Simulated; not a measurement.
A set of 12 reactions (ligand exchange), with CCSD(T)/CBS values in kJ/mol:

```
                                                                     reaction      ΔE
 `C#[C][GeH]([CH3])[F]` + `CC(C)(C)N` → `[CH3][GeH]([F])[NH]C(C)(C)C` + `C#C`    -7.0
                                         `FB(Br)Br` + HCl → `ClB(Br)Br` + H–F    50.6
              `O[SiH2]O[SiH2]F` + `N[SiH2]S` → `N[SiH2]S[SiH2]F` + `O[SiH2]O`    51.9
                     `[SH][In]([SH])[Br]` + NH₃ → `[NH2][In]([SH])[Br]` + H₂S    78.7
`O[Si](O)([SiH3])Br` + `[NH2][Ge][OH]` → `[NH2][Ge][O][SiH3]` + `O[SiH](O)Br`  -110.2
           `CC(C)(C)[CH2][AlH][Cl]` + CH₃NH₂ → `C[NH][AlH][Cl]` + `CC(C)(C)C`  -108.4
  `O[SiH]([SiH3])[GaH2]` + `[OH][SbH2]` → `[GaH2][O][SbH2]` + `O[SiH2][SiH3]`   -67.1
       `OB(F)[SiH3]` + `C[O][Al]([OH])[F]` → `C[O][Al]([F])[O][SiH3]` + `OBF`  -133.9
                                        `CB(C)[SiH3]` + H₂S → `CB(C)S` + SiH₄  -114.6
                                 `C=N[SiH](O)Br` + NH₃ → `C=N[SiH](N)O` + HBr    39.5
                            `C[CH](C)[Sn][Cl]` + HCl → `[Cl][Sn][Cl]` + `CCC`  -168.0
                       `O[Si@@H](F)[C@@H]1CO1` + NH₃ → `N[SiH](O)F` + `C1CO1`   -71.4
```

Isolated molecules relaxed with PBE0-D4/def2-TZVP; ΔE leaves out vibrations. CBS: MP2 limit from def2 TZ/QZ plus the TZ coupled-cluster correction, frozen cores. This one scheme is used for every species. Functionals use def2-TZVPP. B3LYP here is the variant with VWN-RPA as its local correlation; programs differ in this. def2 core potentials past Kr. For Br, Ga, Ge, In, Sb, Sn outer-core shells are correlated without core-valence functions, which leaves a few kJ/mol of doubt a bond. Scalar relativity is left out up to krypton. Each species was taken in one conformer, which may not be the lowest.

Q: Give the mean, mean absolute and largest difference (level minus CCSD(T)/CBS, kJ/mol) for: r2SCAN-D4, ωB97X-V, ωB97M-V, PBE, r2SCAN, B3LYP, HF/def2-TZVPP, CCSD/def2-TZVPP, CCSD(T)/def2-TZVPP, HF/def2-QZVPP, MP2/def2-QZVPP, SCS-MP2/def2-QZVPP, HF/CBS(def2), MP2/CBS(def2). (Best estimate.)

A: Computed: 
```tsv
level	mean	mean absolute	largest
r2SCAN-D4	1.2	5.0	-13.9
ωB97X-V	0.7	3.1	9.8
ωB97M-V	0.4	2.7	9.2
PBE	6.2	11.4	27.4
r2SCAN	1.1	5.6	-16.4
B3LYP	-0.4	7.2	-25.8
HF/def2-TZVPP	-6.2	19.0	-33.6
CCSD/def2-TZVPP	-0.2	4.5	9.6
CCSD(T)/def2-TZVPP	0.4	2.9	7.1
HF/def2-QZVPP	-6.7	20.0	-35.1
MP2/def2-QZVPP	-3.4	4.8	-9.5
SCS-MP2/def2-QZVPP	-4.0	5.6	-13.3
HF/CBS(def2)	-6.8	20.1	-35.3
MP2/CBS(def2)	-3.4	4.7	-10.1
```

The largest T1 diagnostic in the set is 0.016, for `[GaH2][O][SbH2]` (customary mark 0.02).

CCSD(T)/CBS is a level of theory with its own doubt, and the functionals carry their triple-zeta basis error, so these figures describe this set and don't rank the functionals.

Wall-clock times of runs on species here (2 to 22 atoms): PBE0-D4/def2-TZVPP single point (44 runs), 0.15 to 15 s each on 2 to 8 threads, plus one NVIDIA H100 GPU for 4 of the runs; wB97X-V/def2-TZVPP single point (44 runs), 0.4 to 18 s each on 2 to 8 threads, plus one NVIDIA H100 GPU for 4 of the runs; MP2/def2-QZVPP single point (34 runs), 3.4 to 45 s each on 2 to 8 threads, plus one NVIDIA H100 GPU for 4 of the runs; PBE0-D4/def2-TZVP vibrational analysis (36 runs), 1.2 s to 5.1 min each on 2 to 8 threads. They ran on various AMD EPYC, Arm Neoverse and Intel Xeon processors (where recorded). Some hosts and some GPUs were shared, so the times are rough. The program was a development build.
